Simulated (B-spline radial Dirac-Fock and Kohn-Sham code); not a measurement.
## Magnetic form factor of the 5d shell of At⁹⁺

System: astatine as At⁹⁺, [Xe] 4f14 5d8.

The computed values come from a B-spline atomic structure program: Dirac-Fock orbitals of the configuration average with a finite nucleus. ⟨j_K⟩ is the integral of the 5d radial density with the spherical Bessel function j_K(4πsr), s = sin θ/λ.

| s (Å⁻¹) | ⟨j0⟩ | ⟨j2⟩ | ⟨j4⟩ |
| --- | --- | --- | --- |
| 0 | 1.0000 | 0.0000 | 0.0000 |
| 0.05 | 0.9777 | 0.0089 | 0.0000 |
| 0.1 | 0.9133 | 0.0341 | 0.0004 |
| 0.15 | 0.8142 | 0.0715 | 0.0021 |
| 0.2 | 0.6912 | 0.1151 | 0.0060 |
| 0.25 | 0.5565 | 0.1585 | 0.0132 |
| 0.3 | 0.4221 | 0.1960 | 0.0239 |
| 0.35 | 0.2977 | 0.2231 | 0.0380 |
| 0.4 | 0.1906 | 0.2376 | 0.0546 |
| 0.45 | 0.1045 | 0.2391 | 0.0723 |
| 0.5 | 0.0405 | 0.2288 | 0.0895 |
| 0.6 | -0.0280 | 0.1831 | 0.1167 |
| 0.7 | -0.0393 | 0.1231 | 0.1287 |
| 0.8 | -0.0218 | 0.0675 | 0.1243 |
| 0.9 | 0.0031 | 0.0264 | 0.1075 |
| 1 | 0.0236 | 0.0018 | 0.0841 |
| 1.1 | 0.0355 | -0.0088 | 0.0596 |
| 1.2 | 0.0390 | -0.0097 | 0.0377 |
| 1.4 | 0.0300 | 0.0015 | 0.0082 |
| 1.6 | 0.0149 | 0.0136 | -0.0027 |

Radial moments of the shell: ⟨r²⟩ = 1.224, ⟨r⁴⟩ = 2.218, ⟨r⁶⟩ = 5.577 in powers of bohr.
